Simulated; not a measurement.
Q: Species: the uranium ion U13+. Configuration: [Xe] 4f14 5d10 6s1 (the NIST ground configuration). All-electron calculation, Dirac Kohn-Sham, exchange-only PBE, spin-unpolarised, spherical densities, finite nucleus; Fermi nuclear charge, rms radius 5.8571 fm. Program: a radial shooting solver on a logarithmic mesh with Libxc functionals. Some entries of the table are withheld. Estimate them.

orbital,occ.,eigenvalue (hartree),<1/r> (bohr^-1),r(max) (bohr)
1s1/2,2,-4257.588,122.4,0.008131
2s1/2,2,-801.3905,30.96,0.04858
2p1/2,2,-773.8728,30.95,0.03464
2p3/2,4,-633.2328,22.79,0.04357
3s1/2,2,-207.9422,11.27,0.1371
3p1/2,2,-195.2417,11.19,0.1268
3p3/2,4,-162.8360,9.031,0.1446
3d3/2,4,(1),8.934,0.1112
3d5/2,6,(2),8.499,0.1159
4s1/2,2,-58.53162,4.835,0.3050
4p1/2,2,-52.77303,4.728,0.3008
4p3/2,4,-44.31065,3.987,0.3352
4d3/2,4,-35.05423,3.807,(3)
4d5/2,6,-33.49536,3.655,(4)
4f5/2,6,-21.33771,3.390,0.2830
4f7/2,8,-20.93044,3.333,0.2873
5s1/2,2,-18.64164,2.161,0.6325
5p1/2,2,-16.38079,2.055,0.6500
5p3/2,4,-14.32064,1.789,0.7198
5d3/2,4,-10.93518,1.593,0.7727
5d5/2,6,-10.61130,1.541,0.7944
6s1/2,1,-8.14105,1.055,1.258

A: 
(1) 3d3/2 eigenvalue (hartree): -142.4078
(2) 3d5/2 eigenvalue (hartree): -135.8299
(3) 4d3/2 r(max) (bohr): 0.3229
(4) 4d5/2 r(max) (bohr): 0.3328

Time and hardware: the run behind this needed 0.17 s of wall time on one thread (processor not recorded).
